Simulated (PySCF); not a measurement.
**Substituent effects on chemical shifts**

Parent skeleton `[CH2:1]1[CH2:2][CH2:3][AlH:4][CH2:5]1`; one hydrogen on atom 1 is replaced by X. Hydrogens on one atom are averaged.

Level of theory: GIAO PBE0/pcSseg-1 shieldings, geometry from PBE0-D3(BJ)/def2-SVP, in PySCF 2.14.0 with density-fitted response routines (no solvent, single conformer, one averaged value for each set of equivalent atoms, relativity neglected).

δ = σ(ref) − σ, references computed at the same level: TMS for 13C (σref 184.41), 1H (σref 31.27); AlH4- for 27Al (σref 489.28).

Parent (X = H): C1 30.2, C2 30.2, C3 12.3, Al4 251.6, C5 12.3, H(C1) 1.64, H(C2) 1.64, H(C3) 0.25, H(Al4) 5.85 ppm. Effects are Δδ = δ(X) − δ(H), positive for deshielding.

Task: Order these by the shift of C5, most shielded first.
A. X = OSiMe3
B. X = BMe2
C. X = ethynyl
D. X = CF=CF2
E. X = N(SiH3)2

Result: B (-6.2 ppm), D (+2.6 ppm), E (+5.8 ppm), C (+9.2 ppm), A (+13.6 ppm).

Run times: 6 timed runs behind this (PBE0/pcSseg-1 NMR shielding; inputs of 14 to 27 atoms) took 8.6 s to 3.6 min of wall time each (median 58 s), on one thread of various Arm Neoverse and Intel Xeon processors (where recorded). Some hosts were shared with other jobs.
